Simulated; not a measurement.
Results of a calculation; reference values are marked as such.
All-electron atom: Th+ in [Rn] 6d1 7p2 (not the ground configuration). Code: a radial shooting solver on a logarithmic mesh with Libxc functionals. Model: non-relativistic Kohn-Sham, SCAN, spin-unpolarised, spherical densities, point nucleus; meta-GGA in the generalised Kohn-Sham scheme; relativity is left out, which matters for an element this heavy.

Unscreened Slater integrals over Kohn-Sham orbitals (cm^-1).

integral,value
"F0(7p,7p)",40526
"F2(7p,7p)",22944
"F0(7p,6d)",48262
"F2(7p,6d)",17438
"G1(7p,6d)",7954.9
"G3(7p,6d)",6491.1
"F0(7p,6p)",50079
"F2(7p,6p)",12646
"G0(7p,6p)",2017.1
"G2(7p,6p)",2840.8
"F0(7p,6s)",50536
"G1(7p,6s)",3167.2
"F0(6d,6d)",75793
"F2(6d,6d)",40318
"F4(6d,6d)",27049
"F0(6d,6p)",86073
"F2(6d,6p)",43113
"G1(6d,6p)",49735
"G3(6d,6p)",31330
"F0(6d,6s)",88556
"G2(6d,6s)",33319
"F0(6p,6p)",103530
"F2(6p,6p)",57041
"F0(6p,6s)",108520
"G1(6p,6s)",74843
"F0(6s,6s)",114580

Derived for the open shells (J is the average intra-shell exchange parameter used in DFT+U). 6d: Racah B = F2/49 - 5 F4/441 = 516.1 cm^-1, C = 35 F4/441 = 2147 cm^-1, C/B = 4.16, F4/F2 = 0.671, J = (F2 + F4)/14 = 4812 cm^-1. 7p: J = F2/5 = 4589 cm^-1.

The run behind this needed 0.15 s of wall time on one thread of Intel Xeon Platinum 8375C. The host was shared with other jobs.
